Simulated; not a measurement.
S3+, configuration [He] 2s2 2p5 3s2 3p1 3d1 (not the ground configuration).

Method: Dirac Kohn-Sham, SOGGA, spin-unpolarised, spherical densities, finite nucleus; open shells fill j = l - 1/2 first; Fermi nuclear charge, rms radius 3.2611 fm; computed with a radial shooting solver on a logarithmic mesh with Libxc functionals.

Energy parts (eV):
total: -10585.274
kinetic: 10636.599
electron-nucleus: -24545.751
Hartree: 3935.874
exchange-correlation: -611.997

Orbitals (lengths in bohr, moments of r in powers of bohr):
1s1/2: occ. 2; eigenvalue (eV) -2485.049; <r> 0.09691; small-component weight 3.23e-03
2s1/2: occ. 2; eigenvalue (eV) -277.4876; <r> 0.4674; small-component weight 5.19e-04
2p1/2: occ. 2; eigenvalue (eV) -225.5990; <r> 0.4242; small-component weight 4.99e-04
2p3/2: occ. 3; eigenvalue (eV) -224.2387; <r> 0.4263; small-component weight 4.96e-04
3s1/2: occ. 2; eigenvalue (eV) -57.4789; <r> 1.438; small-component weight 1.06e-04
3p1/2: occ. 1; eigenvalue (eV) -45.0948; <r> 1.540; small-component weight 9.19e-05
3p3/2: occ. 0; eigenvalue (eV) -44.9356; <r> 1.544; small-component weight 9.15e-05
3d3/2: occ. 1; eigenvalue (eV) -27.3106; <r> 1.768; small-component weight 5.91e-05
3d5/2: occ. 0; eigenvalue (eV) -27.2984; <r> 1.769; small-component weight 5.90e-05

The highest occupied level is 3d3/2 at -27.311 eV. The configuration is held as typed, so some empty levels lie below it. Summed over all electrons, <r^2> = 12.86 bohr^2, which gives a Langevin (diamagnetic) susceptibility term of -10.2 x 10^-6 cm^3/mol. The density falls to 0.001 e/bohr^3 at r = 3.25 bohr.

Run time: the run behind this took 0.11 s on one thread (processor not recorded).
